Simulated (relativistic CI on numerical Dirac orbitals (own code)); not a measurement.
**Level scheme of Ds+**

Method of calculation: Dirac-Coulomb-Breit CI, KLI orbitals optimised for each configuration, model QED (radiative potential, 1s self-energy scaled to tabulated hydrogen-like ionisation energies), valence Slater integrals scaled by 0.85, P86 correlation energy added to each configuration (own radial code, finite nucleus).

Configurations in the expansion (outside the closed core [Rn] 5f14): 6d7 7s2, 6d8 7s, 6d9, 6d7 7s 7p, 6d8 7p, 6d6 7s2 7p, 6d7 7s 7d, 6d6 7s2 6f, 6d8 7d, 6d8 6f, 6d7 7s 8s, 6d8 8s, 6d6 7s2 8s, 6d6 7s2 8p. Double excitations out of closed p, d and f shells are left out; levels of such configurations are missing from the list, as are those of other unlisted configurations, and high levels can miss mixing partners.

The lowest level is 6d7 7s2 4F_9/2, with 70 % of that term; Hund's rules for 6d7 7s2 give 4F with J = 9/2, in agreement.

| No. | Configuration | Term | J | E (cm⁻¹) | % | Next component (%) |
| --- | --- | --- | --- | --- | --- | --- |
| 1 | 6d7 7s2 | 4F | 9/2 | 0.0 | 70 | 26 2G |
| 2 | 6d7 7s2 | 2P | 3/2 | 3254.7 | 44 | 20 2D |
| 3 | 6d7 7s2 | 2D | 5/2 | 7135.0 | 41 | 16 4F |
| 4 | 6d8(3F) 7s | 4F | 9/2 | 10087.5 | 93 | 5 2G |
| 5 | 6d7 7s2 | 4F | 7/2 | 14793.6 | 78 | 8 2G |
| 6 | 6d8(3F) 7s | 4F | 7/2 | 17499.3 | 58 | 23 2F |
| 7 | 6d7 7s2 | 4P | 3/2 | 18825.9 | 29 | 21 4F |
| 8 | 6d8(3P) 7s | 4P | 5/2 | 19063.0 | 35 | 27 2D |
| 9 | 6d7 7s2 | 2P | 1/2 | 19794.1 | 53 | 28 4P |
| 10 | 6d7 7s2 | 2G | 9/2 | 20977.6 | 41 | 28 2H |
| 11 | 6d7 7s2 | 4P | 5/2 | 22537.6 | 55 | 35 4F |
| 12 | 6d7 7s2 | 4F | 3/2 | 23877.1 | 30 | 27 6d8 7s 2D |
| 13 | 6d7 7s2 | 2G | 7/2 | 26145.7 | 42 | 29 2F |
| 14 | 6d7 7s2 | 2H | 11/2 | 27351.3 | 100 |  |
| 15 | 6d8(3F) 7s | 4F | 5/2 | 27752.9 | 61 | 15 4P |
| 16 | 6d8(3P) 7s | 4P | 1/2 | 29707.1 | 73 | 21 2S |
| 17 | 6d8(3F) 7s | 2F | 7/2 | 30623.7 | 31 | 28 4F |
| 18 | 6d8(3P) 7s | 4P | 5/2 | 30899.6 | 25 | 23 6d7 7s2 2F |
| 19 | 6d8(3P) 7s | 4P | 3/2 | 33375.7 | 68 | 22 4F |
| 20 | 6d6(3P) 7p | 4P° | 3/2 | 33775.2 | 17 | 12 6d7 7s 7p 4P° |
| 21 | 6d7 7s2 | 2F | 5/2 | 33906.6 | 29 | 24 2D |
| 22 | 6d7(4F) 7s<5F> 7p | 6D° | 9/2 | 33972.6 | 40 | 21 4F° |
| 23 | 6d6(3F) 7p | 4D° | 7/2 | 34322.2 | 26 | 17 6P° |
| 24 | 6d7 7s2 | 4P | 3/2 | 35186.1 | 41 | 17 6d8 7s 4P |
| 25 | 6d6(3P) 7p | 4D° | 5/2 | 36081.1 | 18 | 17 2D° |
| 26 | 6d7 7s2 | 4P | 1/2 | 36708.4 | 64 | 17 6d8 7s 2P |
| 27 | 6d6(5D) 7p | 4F° | 9/2 | 38363.1 | 28 | 15 2G° |
| 28 | 6d8(1G) 7s | 2G | 9/2 | 39520.8 | 51 | 40 6d7 7s2 2H |
| 29 | 6d7 7s2 | 2D | 3/2 | 40468.6 | 70 | 15 6d9 2D |
| 30 | 6d7(4F) 7s<5F> 7p | 6F° | 11/2 | 40632.8 | 32 | 30 4G° |
| 31 | 6d9 | 2D | 5/2 | 40973.9 | 55 | 22 6d7 7s2 2D |
| 32 | 6d7 7s2 | 2D | 5/2 | 43509.3 | 25 | 22 6d8 7s 2D |
| 33 | 6d7(4F) 7s<5F> 7p | 6F° | 7/2 | 44595.0 | 28 | 20 6D° |
| 34 | 6d8(3F) 7s | 4F | 3/2 | 44656.5 | 37 | 25 2D |
| 35 | 6d6(3P) 7p | 4P° | 1/2 | 45562.1 | 18 | 18 6d7 7s 7p 4P° |
| 36 | 6d7(2D) 7s<3D> 7p | 4D° | 5/2 | 45678.7 | 15 | 14 6d6 7s2 7p 6D° |
| 37 | 6d8(1G) 7s | 2G | 7/2 | 46125.0 | 69 | 16 6d7 7s2 2G |
| 38 | 6d8(1G) 7s | 2G | 9/2 | 46152.9 | 39 | 29 6d7 7s2 2H |
| 39 | 6d6(3P) 7p | 4D° | 1/2 | 47188.7 | 31 | 27 2P° |
| 40 | 6d7(4F) 7s<5F> 7p | 6G° | 9/2 | 47376.0 | 21 | 18 4G° |
| 41 | 6d7(2P) 7s<3P> 7p | 4P° | 3/2 | 48637.1 | 11 | 11 6D° |
| 42 | 6d6(3P) 7p | 4D° | 3/2 | 48659.3 | 13 | 11 6F° |
| 43 | 6d6(5D) 7p | 6D° | 5/2 | 48844.2 | 15 | 13 6d7 7s 7p 4D° |
| 44 | 6d8(3P) 7s | 2P | 3/2 | 49329.6 | 33 | 19 6d7 7s2 2D |
| 45 | 6d6(5D) 7p | 6F° | 7/2 | 49700.5 | 15 | 14 6D° |

Energies count from the lowest computed level; ° marks odd parity. Percentages are summed over parent terms; the parents shown are those of the largest component, closed shells are left out there, and <> holds an intermediate term.

The mean weight of the leading LS term, summed over parents, in these 45 levels is 42 %, and that of the leading jj configuration (from the same eigenvectors) 63 %, so jj coupling describes them better and the LS labels are nominal.

For a near-neutral ion this model can misplace configurations by up to about 10,000 cm⁻¹ (more where the count of f electrons changes) and terms by 10 to 25 % of their spread. Rates follow the energies as ν³ (E1, M1) or ν⁵ (E2), so they and the lifetimes can be off by large factors. The fine structure of a lone outer electron comes out too small, for d and f at times inverted, and misplaced configurations move strength between like terms.

LS names give the leading component of a level, which can be under half, so a name can repeat, a term be missing and a line seem to break the LS rules.

The calculation behind this took 2.4 s (wall time) on one thread of Arm Neoverse V2. The host was shared, so the time is rough.
